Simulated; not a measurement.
The silicon ion Si3+, 11 electrons, occupied as [Ne] 3s1.

All-electron calculation, Dirac Kohn-Sham, AM05, spin-unpolarised, spherical densities, finite nucleus; Fermi nuclear charge, rms radius 3.1224 fm. Program: a radial shooting solver on a logarithmic mesh with Libxc functionals.

Energy parts (eV):
total: -7804.840
kinetic: 7823.491
electron-nucleus: -18265.696
Hartree: 3151.079
exchange-correlation: -513.713

Orbitals (lengths in bohr, moments of r in powers of bohr):
orbital  occ.  eigenvalue (eV)    <r^2>
1s1/2       2        -1816.650  0.01675
2s1/2       2        -175.2512   0.3842
2p1/2       2        -132.2622   0.3578
2p3/2       4        -131.6107   0.3605
3s1/2       1         -39.3074    3.905
3p1/2       0         -30.7163    4.843
3p3/2       0         -30.6514    4.863
3d3/2       0         -19.6208    7.154
3d5/2       0         -19.6181    7.157

The highest occupied level is 3s1/2 at -39.307 eV. Summed over all electrons, <r^2> = 6.864 bohr^2, which gives a Langevin (diamagnetic) susceptibility term of -5.44 x 10^-6 cm^3/mol. The electron density at the nucleus is 1893 e/bohr^3. For comparison, the ionisation energy in NIST's Atomic Spectra Database is 45.142 eV (measured). In exact Kohn-Sham theory the highest level is minus the ionisation energy, but local and semilocal functionals leave it too shallow, through self-interaction and a potential that decays too fast; potentials with the right tail come closer. The density falls to 0.001 e/bohr^3 at r = 3.03 bohr.

Beside tabulated values, note that spin-unpolarised runs miss the spin-polarisation part of the exchange energy of open shells.

Cost: the run behind this took 0.07 s on one thread (processor not recorded).
